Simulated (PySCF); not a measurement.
Isomers of C5H9O2P, mass 132.034 u with the commonest isotopes. Level of theory: CAM-B3LYP/def2-SVPD in PySCF (dipole) on a GFN2-xTB geometry, gas phase. One conformer each, none proved a minimum here; rigid rotors.

Question: Order these by dipole moment, largest first.
A. `[CH2:1]=[C:2]([CH3:3])[PH:4][C:5](=[O:6])[O:7][CH3:8]` with C1–C2–P4–C5 -107°, C2–P4–C5–O6 -56°, P4–C5–O7–C8 174°
B. `[CH3:1][O:2][C:3]1=[CH:4][CH2:5][P@H:6](=[O:7])[CH2:8]1` with C1–O2–C3–C4 0°, C3–C4–C5–P6 -19°, C4–C5–P6–O7 150°, C5–P6–C8–C3 -24°, O2–C3–C8–P6 -162°
C. `[CH3:1][O:2][C:3]1=[CH:4][CH2:5][CH2:6][P@H:7]1=[O:8]` with C1–O2–C3–C4 -176°, C3–C4–C5–C6 -18°, C4–C5–C6–P7 25°, C5–C6–P7–O8 -148°, O2–C3–P7–C6 -170°
D. `[CH3:1][C:2]#[C:3][P@@:4](=[O:5])([OH:6])[CH2:7][CH3:8]` with C3–P4–O6–H -111°, C3–P4–C7–C8 66°

Answer: B (5.32 D), D (3.73 D), C (3.29 D), A (1.78 D).

Question: Order these by radius of gyration √(Σ m r²/M), smallest first.
A. `[CH2:1]=[C:2]([CH3:3])[PH:4][C:5](=[O:6])[O:7][CH3:8]` with C1–C2–P4–C5 -107°, C2–P4–C5–O6 -56°, P4–C5–O7–C8 174°
B. `[CH3:1][C:2]#[C:3][P@@:4](=[O:5])([OH:6])[CH2:7][CH3:8]` with C3–P4–O6–H -111°, C3–P4–C7–C8 66°
C. `[CH3:1][C:2](=[O:3])[P:4]1(=[O:5])[CH2:6][CH2:7][CH2:8]1` with C1–C2–P4–O5 -11°, C2–P4–C6–C7 -88°, P4–C6–C7–C8 -19°, C6–C7–C8–P4 19°, C2–P4–C8–C7 88°
D. `[CH3:1][O:2][C:3]1=[CH:4][CH2:5][CH2:6][P@H:7]1=[O:8]` with C1–O2–C3–C4 -176°, C3–C4–C5–C6 -18°, C4–C5–C6–P7 25°, C5–C6–P7–O8 -148°, O2–C3–P7–C6 -170°

Answer: C (1.881 Å), D (1.907 Å), A (2.122 Å), B (2.160 Å).

Question: Order these by rotational constant B, smallest first.
A. `[CH3:1][C:2](=[O:3])[P:4]1(=[O:5])[CH2:6][CH2:7][CH2:8]1` with C1–C2–P4–O5 -11°, C2–P4–C6–C7 -88°, P4–C6–C7–C8 -19°, C6–C7–C8–P4 19°, C2–P4–C8–C7 88°
B. `[CH3:1][O:2][C:3]1=[CH:4][CH2:5][P@H:6](=[O:7])[CH2:8]1` with C1–O2–C3–C4 0°, C3–C4–C5–P6 -19°, C4–C5–P6–O7 150°, C5–P6–C8–C3 -24°, O2–C3–C8–P6 -162°
C. `[CH2:1]=[C:2]([CH3:3])[PH:4][C:5](=[O:6])[O:7][CH3:8]` with C1–C2–P4–C5 -107°, C2–P4–C5–O6 -56°, P4–C5–O7–C8 174°
D. `[CH3:1][C:2]#[C:3][P@@:4](=[O:5])([OH:6])[CH2:7][CH3:8]` with C3–P4–O6–H -111°, C3–P4–C7–C8 66°
E. `[CH3:1][O:2][C:3]1=[CH:4][CH2:5][CH2:6][P@H:7]1=[O:8]` with C1–O2–C3–C4 -176°, C3–C4–C5–C6 -18°, C4–C5–C6–P7 25°, C5–C6–P7–O8 -148°, O2–C3–P7–C6 -170°

Answer: B (992.1 MHz), C (1027 MHz), D (1114 MHz), A (1591 MHz), E (1713 MHz).

```csv
SMILES,point group,Ia (u·Å²),Ib (u·Å²),Ic (u·Å²),κ,μa (D),μb (D),μc (D)
CC#C[P@@](=O)(O)CC,C1,223.00,453.81,554.80,-0.70,2.59,1.37,2.31
COC1=CCC[P@H]1=O,C1,198.68,295.04,466.49,-0.14,1.75,2.33,1.52
C=C(C)PC(=O)OC,C1,158.84,492.33,537.47,-0.92,0.75,1.24,1.03
COC1=CC[P@H](=O)C1,C1,101.89,509.40,585.88,-0.94,4.89,1.80,1.05
CC(=O)P1(=O)CCC1,C1,197.42,317.63,419.24,-0.43,0.66,1.49,0.60
```

Time and hardware: 5 timed runs behind this (TDDFT CAM-B3LYP/def2-SVPD; inputs of 17 atoms) needed 62 to 71 s of wall time each (median 67 s), on one thread of Arm Neoverse V1 or Intel Xeon Platinum 8488C. The hosts were shared, so the times are rough.
